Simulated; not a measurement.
`C[O][GeH]` + `N/C=C/[SiH3]` → `C/C(N)=C\[SiH3]` + `[OH][GeH]`  (formal exchange of groups at a C–O bond)

Calculated with an electronic-structure code (gas phase, PBE0-D4/def2-TZVP geometries, no zero-point term in ΔE). CCSD(T)/CBS adds triple-zeta CCSD(T) − MP2 to the extrapolated MP2 energy (def2 sets, frozen cores). Double bonds are as drawn, so ΔE can hold a change between cis and trans. Functionals use def2-TZVPP. For Ge outer-core shells are correlated without core-valence functions, which leaves a few kJ/mol of doubt a bond. Scalar relativity is left out up to krypton. One conformer a species, not always the lowest.

`C[O][GeH]`:

Cartesian coordinates in Å:
```
C -0.362 -0.412 0.586
O 0.890 0.199 0.392
Ge 1.461 1.075 -1.041
H -0.220 -1.479 0.782
H -1.012 -0.293 -0.289
H -0.853 0.032 1.458
H 0.096 0.879 -1.888
```

`N/C=C/[SiH3]`:

Z-matrix (Å, degrees):
```
Si
C 1 1.836
H 1 1.490 2 108.5
H 1 1.491 2 112.7 3 120.0
H 1 1.491 2 112.4 3 -119.9
C 2 1.343 1 121.9 3 -1.4
H 2 1.090 1 120.0 3 179.3
N 6 1.367 2 126.9 1 -176.6
H 6 1.088 2 119.9 1 0.5
H 8 1.006 6 117.8 2 -14.8
H 8 1.004 6 118.1 2 -160.1
```

`C/C(N)=C\[SiH3]`:

```xyz
14

C    -1.482   -0.136    0.186
C    -0.305    0.600   -0.371
N    -0.656    1.705   -1.112
C     0.969    0.189   -0.218
Si    1.508   -1.334    0.664
H    -1.179   -1.013    0.757
H    -2.064    0.512    0.849
H    -2.144   -0.462   -0.621
H     0.082    2.347   -1.350
H    -1.534    2.145   -0.896
H     1.747    0.804   -0.669
H     2.994   -1.405    0.630
H     0.979   -2.590    0.055
H     1.084   -1.362    2.095
```

`[OH][GeH]`:

```xyz
4

O     0.158   -0.222    0.797
Ge   -0.466    0.438   -0.746
H    -0.376    0.064    1.544
H     0.684   -0.280   -1.594
```

| level | ΔE (kJ/mol) |
| --- | --- |
| revPBE-D4 | -60.0 |
| r2SCAN | -60.3 |
| SCS-MP2/def2-TZVPP | -61.4 |
| MP2/CBS(def2) | -69.7 |

(1) What does CCSD(T)/CBS give? (Best estimate.)

(2) What do rigid-rotor, harmonic-oscillator terms from PBE0-D4/def2-TZVP frequencies (298.15 K, 1 bar) make of the CCSD(T)/CBS value? (Estimate.)

Largest T1 diagnostic among the species: 0.016.

## Answers

(1) Computed: -63.5 kJ/mol. The listed levels differ from it by 3.5, 3.2, 2.1, -6.2 kJ/mol.

(2) The calculation gave: ΔZPE = -1.2 kJ/mol, ΔH = -64.2 kJ/mol, ΔS = 12 J/(mol·K), ΔG = -67.7 kJ/mol. Modes under 50 cm⁻¹ make the entropy rough.

In def2-TZVPP, CCSD(T) changes the Hartree–Fock value by −14.0 kJ/mol (the triples alone add −1.0 kJ/mol) and MP2 changes it by −20.2 kJ/mol. From PBE to PBE0 (25 % exact exchange), in def2-TZVPP and without D4, ΔE moves by −3.7 kJ/mol. Leaving LDA and LC-ωPBE aside and taking each functional with its dispersion term where it has one, the values, not all of them listed here, spread over 13.2 kJ/mol, from PBE-QIDH to BLYP-D4. LDA lies −7.6 kJ/mol from PBE without D4.

CCSD(T)/CBS has its own doubt, a few kJ/mol and more with outer-core shells, so smaller differences from it don't rank the levels.

Wall-clock times of runs on species here (4 to 14 atoms): revPBE-D4/def2-TZVPP single point (4 runs), 0.9 to 3.4 s each; BLYP-D4/def2-TZVPP single point (4 runs), 0.75 to 3.8 s each; PBE0-D4/def2-TZVPP single point (4 runs), 1.1 to 4.7 s each; LC-wPBE/def2-TZVPP single point (3 runs), 0.96 to 5 s each; PBE0-D4/def2-TZVP vibrational analysis (4 runs), 14 s to 4.8 min each; CCSD(T)/def2-TZVPP single point (4 runs), 5.5 s to 5.3 min each. They ran on 2 to 4 threads of AMD EPYC 7R13 or Arm Neoverse V2 (where recorded). Some hosts were shared, and the program was a development build.
